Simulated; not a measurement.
## Ligand exchange: GaH2Br + CHBrI2 → GaH2I + CHBr2I

Species: GaH2Br `[GaH2][Br]`, singlet; CHBrI2 `BrC(I)I`, singlet; GaH2I `[GaH2][I]`, singlet; CHBr2I (dibromoiodomethane) `BrC(Br)I`, singlet. The partners trade Br for I: Ga–Br and C–I bonds give way to Ga–I and C–Br.

Shapes, held fixed at every level: PBE0-D4/def2-TZVP. Programs: an electronic-structure code. The zero-point and thermal change to 298 K, harmonic and unscaled (PBE0-D4/def2-TZVP), is +0.3 kJ/mol.

Question: Estimate ΔH(298 K) of this reaction.

Answer: The highest level, CCSD(T)/def2-TZVPP, gives ΔH(298 K) = +9.9 kJ/mol; the levels span +3.8 to +11.1. The column of differences is taken from that level and isn't an error. No measured value is set beside it here. For atoms past krypton def2 sets carry core potentials with scalar relativity. Relativity is left out for Br, Ga. Outer-core shells of Br, Ga, I are correlated, in sets that cover them unevenly.

| level | kind | ΔH(298 K) (kJ/mol) | less CCSD(T)/def2-TZVPP |
| --- | --- | --- | --- |
| HF/def2-TZVPP | Hartree–Fock | +6.8 | -3.1 |
| SPW92/def2-TZVPP | LDA | +3.8 | -6.1 |
| r2SCAN-D4/def2-TZVPP | meta-GGA | +7.1 | -2.8 |
| B3LYP-D4/def2-TZVPP | global hybrid | +9.3 | -0.6 |
| PBE0-D4/def2-TZVPP | global hybrid | +6.2 | -3.7 |
| MP2/def2-TZVPP | perturbation theory | +11.1 | +1.2 |
| CCSD(T)/def2-TZVPP | coupled cluster or CI | +9.9 | 0.0 |

Timing: 24 timed runs behind this (inputs of 4 to 5 atoms) took 0.55 s to 4.8 min of wall time each (median 3.8 s), on 2 to 4 threads of Arm Neoverse V2 (where recorded). Of these: PBE0-D4/def2-TZVPP single point (4 runs), 1.1 to 5 s each; PBE0-D4/def2-TZVP vibrational analysis (4 runs), 29 s to 2.7 min each. The times give a sense of scale, and aren't a controlled comparison. Some hosts were shared with other jobs. The program was a development build.
